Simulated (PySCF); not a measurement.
These are PBE0-D3(BJ)/def2-TZVP in PySCF values and carry that method's errors. All species are isolated molecules in the gas phase. 

Reference species (SMILES): `CC(C)=[SiH2]` (neutral, multiplicity 1).

```
Item              Value
-------------  --------
HOMO           -5.86 eV
HOMO–LUMO gap   4.90 eV
```

Changed species: `C[C@@H]1C[SiH2]1`.

**Question.** Give the shifts of the HOMO and HOMO–LUMO gap.

**Answer.** the HOMO decreases by 0.83 eV, to -6.69 eV; the HOMO–LUMO gap rises by 2.11 eV, to 7.01 eV.
